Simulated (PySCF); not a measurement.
Species: C5H7NSi.
SMILES: `c1cnc(cc1)[SiH3]`

Computed with PySCF, PBE0-D3(BJ)/def2-SVP geometry optimisation, gas phase.

Take the most abundant isotopes and a rigid rotor. 

Problem. What are A, B and C (MHz)?

Solution. Ia = 91.56, Ib = 327.29, Ic = 412.90 u·Å²; 505379 MHz·u·Å²/I gives A = 5520, B = 1544, C = 1224 MHz.

Problem. What kind of rotor is it?

Solution. An asymmetric top. Ray's parameter κ = (2B − A − C)/(A − C) = -0.851; −1 is the prolate and +1 the oblate limit.

Problem. Is it planar, by Δ = Ic − Ia − Ib?

Solution. Not planar: Δ = Ic − Ia − Ib = -5.95 u·Å². For a rigid frame Δ = −2 Σ m c², so Σ m c² = 2.98 u·Å² lies off the ab plane, practically all of it from hydrogen. The atom farthest from that plane is 1.22 Å away.

Problem. Where do the levels up to J = 2 lie, in K?

Solution. Above 0(0,0), as E/k:
J = 1: 1(0,1) 0.133, 1(1,1) 0.324, 1(1,0) 0.339
J = 2: 2(0,2) 0.398, 2(1,2) 0.574, 2(1,1) 0.620, 2(2,1) 1.192, 2(2,0) 1.193
Those of J = 1 are B + C, A + C and A + B.

Problem. Which lines would a microwave search look for?

Solution. The dipole components are |μa| = 1.89 D, |μb| = 1.57 D, |μc| = 0.00 D; the mirror of this Cs structure is the ab plane, so μc vanishes by symmetry and there are no c-type lines. The squared components, which scale the intensities, stand as 1.00 : 0.69 (a : b). Some lines, for components of 0.1 D or more:

| type | branch | J(Ka,Kc) | MHz | lower level (cm⁻¹) |
| --- | --- | --- | --- | --- |
| a | Q | 1(1,0) ← 1(1,1) | 320 | 0.225 |
| a | Q | 2(1,1) ← 2(1,2) | 960 | 0.399 |
| b | R | 2(0,2) ← 1(1,1) | 1542 | 0.225 |
| a | R | 1(0,1) ← 0(0,0) | 2768 | 0.000 |
| b | Q | 1(1,0) ← 1(0,1) | 4296 | 0.092 |
| b | Q | 2(1,1) ← 2(0,2) | 4635 | 0.276 |
| a | R | 2(1,2) ← 1(1,1) | 5216 | 0.225 |
| a | R | 2(0,2) ← 1(0,1) | 5518 | 0.092 |
| a | R | 2(1,1) ← 1(1,0) | 5856 | 0.236 |
| b | R | 1(1,1) ← 0(0,0) | 6744 | 0.000 |
| b | R | 2(1,2) ← 1(0,1) | 9192 | 0.092 |
| b | Q | 2(2,0) ← 2(1,1) | 11946 | 0.431 |
| b | Q | 2(2,1) ← 2(1,2) | 12888 | 0.399 |
| b | R | 2(2,1) ← 1(1,0) | 17784 | 0.236 |
| b | R | 2(2,0) ← 1(1,1) | 18122 | 0.225 |

Problem. Estimate the classical rotational partition function at 25 K, 200 K and 298.15 K.

Solution. Point group Cs, symmetry number σ = 1; q = (√π/σ)·√((kT/h)³/(ABC)), k/h = 20836.6 MHz/K: 6520 at 25 K, 148000 at 200 K, 269000 at 298.15 K.

Stationary, but not proved a minimum. Zero-point vibration and centrifugal distortion are left out. A rigid rotor knows nothing of internal rotation, which can split or shift real lines. Quadrupole hyperfine structure (14N) is left out.

The PBE0-D3(BJ)/def2-SVP geometry optimisation behind this (14 atoms in its input) took 66 s of wall time on one thread (processor not recorded).
